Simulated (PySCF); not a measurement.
Compound: C4H5N3.
Cartesian coordinates in Å at the GFN2-xTB, normal-mode sample at 600 K level; atoms count from 1:
```
atom  x, y, z in Å
C1    -2.303    0.315    0.094
C2    -1.283   -0.457    0.214
N3     0.064   -0.015   -0.079
C4     1.202   -0.684    0.204
C5     2.279    0.154   -0.137
N6     1.733    1.264   -0.589
N7     0.419    1.202   -0.584
H8    -2.074    1.356   -0.333
H9    -3.280   -0.013    0.253
H10   -1.312   -1.392    0.758
H11    1.422   -1.626    0.531
H12    3.346    0.160   -0.043
```

Computed, not measured: PySCF 2.14.0, density-fitted response routines, TDDFT PBE0/def2-SVPD, vertical, gas phase, core orbitals frozen in the response. The geometry is no minimum: it is one classical normal-mode sample at 600 K about the GFN2-xTB minimum, 0.65 eV above it at that level.

Ground-to-excited transition dipoles (e·a0, same axes as the geometry; the sign carries no meaning), for the states with f of 0.002 or more among the lowest 5:

| state | E (hartree) | μx | μy | μz |
| --- | --- | --- | --- | --- |
| S1 | 0.1806 | -0.056 | 0.085 | 0.154 |
| S2 | 0.2002 | -0.470 | -0.389 | 0.241 |
| S3 | 0.2235 | -1.430 | 0.247 | 0.020 |
| S5 | 0.2570 | -0.043 | 0.011 | 0.112 |

What oscillator strength does each state have?

f = (2/3) ΔE |μ|² with ΔE in hartree (27.2114 eV).

```json
{"state": "S1", "|μ|² (au)": "0.034", "|μ| (D)": "0.47", "f": "0.004"}
{"state": "S2", "|μ|² (au)": "0.430", "|μ| (D)": "1.67", "f": "0.057"}
{"state": "S3", "|μ|² (au)": "2.106", "|μ| (D)": "3.69", "f": "0.314"}
{"state": "S5", "|μ|² (au)": "0.015", "|μ| (D)": "0.31", "f": "0.003"}
```

Which bond between heavy atoms lies closest to the direction of the S3 transition dipole?

N6–N7, at 13° from it; next N3–C4 at 24°.

What angle do the transition dipoles of S2 and S3 make?

|cos θ| = |μa·μb| / (|μa| |μb|) = 0.61, so θ ≈ 52° (taken between 0 and 90°, since the signs are arbitrary).

How is the summed strength of these states shared among x, y and z?

(2/3) Σ ΔE μα² gives 0.335 for x, 0.030 for y and 0.013 for z, 0.378 in all.

What peak molar absorption coefficient would the strongest computed level give as a lone Gaussian band 0.3 eV wide at half height?

ε(max) = 2.175×10⁸ f / FWHM, with the width in cm⁻¹. S3: 2.175×10⁸ × 0.3138 / 2420 ≈ 28000 L mol⁻¹ cm⁻¹.

Run time: the TDDFT PBE0/def2-SVPD run behind this (12 atoms in its input) took 19 s of wall time on one thread of Intel Xeon Platinum 8581C, with a peak memory of 0.74 GiB. The host was shared with other jobs, which can slow a run.
